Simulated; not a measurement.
`BC[NH][GeH3]` + `CC[CH2][ZnH]` → `BC[CH2][ZnH]` + `CC[NH][GeH3]`  (redistribution)

Program: an electronic-structure code. Geometries: PBE0-D4/def2-TZVP. ΔE: electronic, gas phase. CCSD(T)/CBS is the MP2 limit (def2-TZVPP, def2-QZVPP) plus CCSD(T) − MP2 in def2-TZVPP, frozen cores. DFT in def2-TZVPP. B3LYP here is the variant with VWN-RPA as its local correlation; programs differ in this. For Ge outer-core shells are correlated without core-valence functions, which leaves a few kJ/mol of doubt a bond. Scalar relativity is left out up to krypton. One conformer a species, not always the lowest.

`BC[NH][GeH3]`:

Cartesian coordinates in Å:
```
B 1.057 -1.888 0.238
C 0.190 -0.691 0.499
N 0.434 0.616 0.055
Ge -0.929 1.804 -0.294
H 0.789 -2.917 0.783
H 1.909 -1.825 -0.604
H -0.559 -0.741 1.290
H -0.286 -1.429 -0.343
H 1.266 0.700 -0.509
H -0.274 3.161 -0.584
H -1.791 1.361 -1.496
H -1.806 1.849 0.966
```

`CC[CH2][ZnH]`:

Cartesian coordinates in Å:
```
C 0.627 -0.122 1.290
C 0.066 -0.904 0.114
C -0.060 -0.066 -1.157
Zn -1.175 1.535 -0.999
H -0.032 0.708 1.568
H 0.752 -0.751 2.175
H 1.604 0.306 1.045
H 0.712 -1.771 -0.072
H -0.910 -1.317 0.390
H 0.936 0.259 -1.484
H -0.456 -0.675 -1.978
H -2.064 2.798 -0.892
```

`BC[CH2][ZnH]`:

```xyz
11

B    -1.427    0.660    0.229
C    -0.430   -0.409    0.721
C     0.703   -0.848   -0.209
Zn    1.609    0.625   -1.129
H    -2.505    0.800    0.732
H    -1.096    1.446   -0.624
H    -0.017    0.169    1.580
H    -0.928   -1.255    1.212
H     1.441   -1.455    0.327
H     0.297   -1.505   -0.987
H     2.353    1.772   -1.852
```

`CC[NH][GeH3]`:

Z-matrix (Å, degrees):
```
C
C 1 1.516
H 1 1.094 2 110.8
H 1 1.093 2 111.0 3 -119.6
H 1 1.092 2 110.5 3 119.6
N 2 1.453 1 111.2 3 -62.0
H 2 1.096 1 109.2 3 179.0
H 2 1.102 1 109.2 3 63.4
Ge 6 1.839 2 118.3 1 -170.1
H 6 1.012 2 111.2 1 56.9
H 9 1.537 6 107.0 2 63.5
H 9 1.549 6 113.3 2 -56.0
H 9 1.536 6 107.2 2 -176.9
```

```
       species  B3LYP energy (Eh)
`BC[NH][GeH3]`        -2199.58949
`CC[CH2][ZnH]`        -1898.61329
`BC[CH2][ZnH]`        -1884.72027
`CC[NH][GeH3]`        -2213.48632
```

Problem. Work out ΔE.

Solution. ΔE = (-1884.72027) + (-2213.48632) − (-2199.58949) − (-1898.61329) = -0.00381 Eh = -0.10 eV. CCSD(T)/CBS gives -0.15 eV.

Largest T1 diagnostic among the species: 0.014.

In def2-TZVPP, CCSD(T) changes the Hartree–Fock value by +0.18 eV (the triples alone add +0.03 eV) and MP2 changes it by +0.19 eV. From PBE to PBE0 (25 % exact exchange), in def2-TZVPP and without D4, ΔE moves by −0.07 eV.

Wall-clock times of runs on species here (11 to 13 atoms): PBE0-D4/def2-TZVPP single point (4 runs), 2.7 to 4.8 s each on 2 to 4 threads; MP2/def2-QZVPP single point (2 runs), 6.5 to 26 s each on 2 to 4 threads, plus one NVIDIA H100 GPU for one of the runs; PBE0-D4/def2-TZVP relaxation (4 runs), 21 to 48 s each on 2 to 4 threads, plus one NVIDIA H100 GPU for one of the runs; CCSD(T)/def2-TZVPP single point (2 runs), 6 s to 3.1 min each on 2 to 4 threads, plus one NVIDIA H100 GPU for one of the runs; PBE0-D4/def2-TZVP vibrational analysis (2 runs), 75 s to 2.5 min each on 2 to 4 threads, plus one NVIDIA H100 GPU for one of the runs. They ran on various AMD EPYC and Arm Neoverse processors. The hosts and some GPUs were shared, so the times are rough. The program was a development build.
